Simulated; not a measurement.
Results of a calculation; reference values are marked as such.
Fr+, configuration [Hg] 6p5 6f1 (not the ground configuration). Code: a radial shooting solver on a logarithmic mesh with Libxc functionals. Model: non-relativistic Kohn-Sham, r2SCAN, spin-polarised, spherical densities, point nucleus; open shells are filled with parallel spins first (spin-orbit coupling, left out, can overturn this in heavy ions); meta-GGA in the generalised Kohn-Sham scheme; relativity is left out, which matters for an element this heavy.

Normalised radial functions P(r) = r R(r), r in bohr:

```
   r/bohr * 6s up, o 6p up (the largest magnitude, 0.844, reaches the edge; | marks zero, & curves that meet)
 0.001615                             o*
 0.001925                             o*
 0.002296                             o *
 0.002716                             o *
 0.003239                             o *
 0.003831                             o *
 0.004568                             o *
 0.005404                             o  *
 0.006444                             |o *
 0.007684                             |o *
  0.00909                             |o *
  0.01084                             |o *
  0.01282                             | o*
  0.01529                             | &
  0.01809                             |* o
  0.02157                             *  o
  0.02572                            *|   o
  0.03042                          *  |   o
  0.03628                         *   |   o
  0.04291                        *    |   o
  0.05117                        *    |  o
  0.06053                         *   | o
  0.07218                           * o
  0.08607                          o  |*
   0.1018                        o    |   *
   0.1214                       o     |     *
   0.1436                        o    |      *
   0.1713                          o  |    *
   0.2026                             *o
   0.2416                       *     |    o
   0.2881                    *        |       o
   0.3408                    *        |       o
   0.4063                         *   |   o
   0.4807                          o  |   *
   0.5732                    o        |           *
    0.678                o            |              *
   0.8085                  o          |          *
   0.9641                        o    | *
     1.14                   *         |    o
     1.36        *                    |              o
    1.609  *                          |                     o
    1.918  *                          |                        o
    2.269      *                      |                       o
    2.706             *               |                  o
    3.227                    *        |            o
    3.817                        *    |       o
    4.551                           * |   o
    5.384                            *|o
     6.42                             &
    7.595                             &
    9.056                             &
     10.8                             &
    12.77                             &
    15.23                             &
    18.02                             &
    21.49                             &
    25.42                             &
    30.31                             &
```

6s up: eigenvalue -35.066 eV, 5 radial nodes at r = 0.0221, 0.0819, 0.202, 0.444, 0.987 bohr, <r> = 1.95 bohr, 90 % of the charge inside 2.78 bohr. 6p up: eigenvalue -24.076 eV, 4 radial nodes at r = 0.0700, 0.194, 0.449, 1.05 bohr, <r> = 2.20 bohr, 90 % of the charge inside 3.16 bohr.

Cost: the run behind this took 0.37 s of wall time on one thread (processor not recorded).
